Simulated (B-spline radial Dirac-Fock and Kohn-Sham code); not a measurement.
# Dipole and non-dipole photoemission parameters of Ra 4d3/2

System: the Ra atom in the configuration [Rn] 7s2; threshold 636.0 eV (tabulated edge). Calculated with a B-spline atomic structure program, using Dirac-Hartree-Slater photoionisation with a Latter tail; cross sections with all multipoles, angular parameters from the dipole term and its interference with E2.

```
hν (eV)  σ (kb)      β       γ      δ
   1250     174  0.574   0.187  0.057
 1253.6       ?      ?       ?      ?
 1486.9     141  0.811   0.120  0.022
   1520     137  0.837   0.108  0.020
   1970    92.1  1.079  -0.015  0.007
   2350    66.9  1.194  -0.057  0.012
   3450    30.2  1.347   0.025  0.034
   6000    7.72  1.406   0.526  0.075
   6890    5.31  1.399   0.705  0.086
   7410    4.34  1.392   0.806  0.093
   7840    3.70  1.385   0.887  0.099
 9251.7    2.30  1.358   1.135  0.116
  10700    1.49  1.328   1.363  0.135
  11600    1.16  1.308   1.493  0.146
  12600   0.903  1.286   1.626  0.158
  15000   0.521  1.234   1.912  0.188
```

Task: Give the values at Mg Kα (1253.6 eV).

Result: σ = 174 kb, β = 0.578, γ = 0.187, δ = 0.056.
